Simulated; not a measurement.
Start from `BC([SiH3])C#C` and change one atom or group to get `B[CH]([SiH3])[ZnH]`.

PBE0-D4/def2-TZVP geometries, multiplicity 1.

Scalar relativity is left out up to krypton.

| property | `BC([SiH3])C#C` |
| --- | --- |
| HOMO–LUMO gap (ωB97M-V/def2-TZVPP) / eV | 9.88 |
| HOMO energy (PBE/def2-TZVPP) / eV | -6.32 |
| HOMO energy (ωB97M-V/def2-TZVPP) / eV | -9.62 |
| size of the dipole moment (ωB97M-V/def2-TZVPP) / D | 0.80 |
| size of the dipole moment (PBE/def2-TZVPP) / D | 0.89 |
| HOMO energy (B3LYP/def2-TZVPP) / eV | -7.21 |

Q: What does the change do to each property? (Best estimate.)

A: Computed: 
| property | `B[CH]([SiH3])[ZnH]` | shift |
| --- | --- | --- |
| HOMO–LUMO gap (ωB97M-V/def2-TZVPP) / eV | 10.11 | 0.23 |
| HOMO energy (PBE/def2-TZVPP) / eV | -6.88 | -0.56 |
| HOMO energy (ωB97M-V/def2-TZVPP) / eV | -10.10 | -0.48 |
| size of the dipole moment (ωB97M-V/def2-TZVPP) / D | 1.26 | 0.46 |
| size of the dipole moment (PBE/def2-TZVPP) / D | 1.29 | 0.40 |
| HOMO energy (B3LYP/def2-TZVPP) / eV | -7.76 | -0.55 |

Dipoles are sizes alone; their direction can turn.

B3LYP here is the variant with VWN-RPA as its local correlation; programs differ in this.

Positive LUMOs are unbound, so they and the gaps depend on the basis.

Wall times of runs on species here (11 to 12 atoms): PBE0-D4/def2-TZVPP single point (2 runs), 1.1 to 3.4 s each; wB97M-V/def2-TZVPP single point (2 runs), 3.5 to 12 s each; PBE0-D4/def2-TZVP relaxation (2 runs), 12 to 39 s each. They ran on 4 threads of AMD EPYC 9R45 or Arm Neoverse V2. The hosts were shared, so the times are rough. The program was a development build.
